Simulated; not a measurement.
Ideal-gas functions of C2H2F2OSi, SMILES `OC1=C(F)[SiH]1F` at 400 K and 1 bar, from a frequency run at PBE0-D4/def2-TZVP.

Molar mass 108.12 g/mol, point group C1 (symmetry number 1), electronic degeneracy 1, moments of inertia 124.719, 231.652, 323.807 u Å². Harmonic wavenumbers (cm⁻¹, unscaled): 158, 179, 241, 369, 391, 428, 620, 644, 650, 808, 859, 909, 1080, 1297, 1332, 1767, 2262, 3857.

Use S(trans) = R[1.5 ln M + 2.5 ln T − 1.1517]; rotational temperatures θ = 24.2544 K / I; S(rot) = R[ln(√π/σ · √(T³/θAθBθC)) + 1.5]; for each mode x = 1.438777 ν̃/T, S = R[x/(eˣ − 1) − ln(1 − e⁻ˣ)] and H = RT x/(eˣ − 1); 1 cm⁻¹ = 0.0119627 kJ/mol; R = 8.31446 J/(mol·K).

Question: By hand: the entropy, in J/(mol·K).

Answer: Translation 173.4. Rotation: θ = 0.1945, 0.1047, 0.0749 K, giving 118.9. Vibration, mode by mode: 13.12, 12.12, 9.76, 6.55, 6.13, 5.50, 3.18, 2.97, 2.92, 1.87, 1.61, 1.40, 0.85, 0.45, 0.40, 0.11, 0.02, 0.00, in all 69.0. Electronic 0.0. Sum 361.3 J/(mol·K).

Question: By hand: H − E and G − E in kJ/mol, counted from the electronic energy.

Answer: Zero-point energy ½ × 17851 × 0.0119627 = 106.8; thermal vibration 16.1; translation, rotation and pV give 4 RT = 13.3. H − E = 136.2 kJ/mol, and G − E = 136.2 − 400 × 361.3/1000 = -8.3 kJ/mol.

Vibration gives 19 % of the entropy. The sum counts one conformer and one mirror image; others add a mixing term.

Wall-clock times of runs on this molecule (8 atoms): PBE0-D4/def2-TZVP relaxation, 25 s; PBE0-D4/def2-TZVP vibrational analysis, 1.8 min. They ran on 4 threads of Arm Neoverse V1. The hosts were shared, so the times are rough. The program was a development build.
